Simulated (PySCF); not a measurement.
In2(mu-Cl)2(Me)4 (C4H12Cl2In2), SMILES [CH3][In]([CH3])[Cl].[CH3][In]([CH3])[Cl] (of the two monomers; the molecule is their bridged dimer), neutral, multiplicity 1.

Coordinates come from a PBE0-D3(BJ)/def2-SVP optimisation. The isomer is the one that the SMILES or the coordinates give; other isomers of the formula were not compared. The def2 effective core potentials stand for the cores of In; spin–orbit coupling is left out.

Two levels are set side by side: PBE/def2-SVP (PySCF) and CAM-B3LYP/def2-SVP (PySCF). Same geometry, gas phase. Differences are taken from unrounded values.

```json
[
 {"quantity": "orbital gap (eV)", "CAM-B3LYP": "9.36", "PBE": "5.31", "PBE minus CAM-B3LYP": "-4.05"},
 {"quantity": "highest occupied level (eV)", "CAM-B3LYP": "-8.65", "PBE": "-6.20", "PBE minus CAM-B3LYP": "2.46"},
 {"quantity": "lowest empty level (eV)", "CAM-B3LYP": "0.70", "PBE": "-0.89", "PBE minus CAM-B3LYP": "-1.59"},
 {"quantity": "dipole moment (D)", "CAM-B3LYP": "0.53", "PBE": "0.50", "PBE minus CAM-B3LYP": "-0.03"},
 {"quantity": "mean polarisability (bohr³)", "CAM-B3LYP": "127.2", "PBE": "134.2", "PBE minus CAM-B3LYP": "6.9"}
]
```

PBE's occupied levels lie high since its potential decays too fast outside the molecule; exact exchange lowers them and widens the gap. PBE's more diffuse valence density responds more strongly to a field. Differences between two approximate levels are no errors against the true value.

Rough cost on one machine, each run with all the roots and properties that it gave: CAM-B3LYP against PBE within a factor of 2.
